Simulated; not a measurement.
Question: These are the eigenvalues of the occupied orbitals of an atom or ion with whole-number occupations (hartree). Method: scalar-relativistic Kohn-Sham, LB94 model potential, spin-polarised, spherical densities, finite nucleus; Fermi nuclear charge, rms radius of each element as measured or else 0.836 A^(1/3) + 0.57 fm; computed with a radial shooting solver on a logarithmic mesh with Libxc functionals.

orbital  eigenvalue
1s        -5722.741
2s        -1164.809
2p        -934.1652
3s        -343.8761
3p        -281.3577
3d        -236.5918
4s        -130.2076
4p        -109.6512
4d        -92.44369
4f        -75.65351
5s        -65.99061

Which element is it, and in what charge state? The configuration may be excited. Open shells, if any, are filled with parallel spins first.

Answer: Z = 103, lawrencium, charge +41: Lr41+ in [Kr] 4d10 4f14 5s2. The list shows which subshells hold electrons but not how many an open one holds; the 1s level, -5722.7 hartree, gives Z - s = 107.0 by -(Z - s)^2/2, which with screening and relativity narrows Z to a few neighbours, and the depths of the outer levels then fix element, charge and occupations together.

Cost: the calculation behind this took 0.28 s (wall time) on one thread (processor not recorded).
